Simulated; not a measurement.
One change: `C[SiH](F)CF` becomes `C[SiH2][SiH](C)F`.

PBE0-D4/def2-TZVP geometries, multiplicity 1. Each molecule was computed in one conformer, which needn't be the lowest.

```tsv
property	`C[SiH](F)CF`
HOMO–LUMO gap (B3LYP/def2-TZVPP) / eV	8.40
size of the dipole moment (PBE/def2-TZVPP) / D	0.71
HOMO energy (ωB97M-V/def2-TZVPP) / eV	-10.89
HOMO energy (PBE/def2-TZVPP) / eV	-7.05
size of the dipole moment (ωB97M-V/def2-TZVPP) / D	0.70
HOMO–LUMO gap (PBE/def2-TZVPP) / eV	6.35
```

(1) Give the same properties after the change, and the shifts. (An estimate is asked.)

Results:

(1) The calculation gave: 
```json
{"property": "HOMO–LUMO gap (B3LYP/def2-TZVPP) / eV", "`C[SiH2][SiH](C)F`": "7.26", "shift": "-1.14"}
{"property": "size of the dipole moment (PBE/def2-TZVPP) / D", "`C[SiH2][SiH](C)F`": "1.06", "shift": "0.35"}
{"property": "HOMO energy (ωB97M-V/def2-TZVPP) / eV", "`C[SiH2][SiH](C)F`": "-9.80", "shift": "1.09"}
{"property": "HOMO energy (PBE/def2-TZVPP) / eV", "`C[SiH2][SiH](C)F`": "-6.56", "shift": "0.49"}
{"property": "size of the dipole moment (ωB97M-V/def2-TZVPP) / D", "`C[SiH2][SiH](C)F`": "1.13", "shift": "0.43"}
{"property": "HOMO–LUMO gap (PBE/def2-TZVPP) / eV", "`C[SiH2][SiH](C)F`": "5.60", "shift": "-0.75"}
```

With PBE0 the HOMO rises by 0.85 eV and the LUMO falls by 0.38 eV, so the gap narrows by about 1.23 eV. PBE moves the HOMO by 0.49 eV and ωB97M-V by 1.09 eV. Dipoles are sizes alone; their direction can turn.

B3LYP here is the variant with VWN-RPA as its local correlation; programs differ in this.

Positive LUMOs are unbound, so they and the gaps depend on the basis.

Wall times of runs on species here (11 to 14 atoms): PBE0-D4/def2-TZVPP single point (2 runs), 1.9 to 2.3 s each; B97M-V/def2-TZVPP single point, 4.7 s; wB97M-V/def2-TZVPP single point (2 runs), 6.5 to 9 s each; PBE0-D4/def2-TZVP relaxation (2 runs), 13 to 22 s each; PBE0-D4/def2-TZVP vibrational analysis, 1.8 min. They ran on 4 threads of AMD EPYC 9R45 or Arm Neoverse V2. The hosts were shared, and the program was a development build.
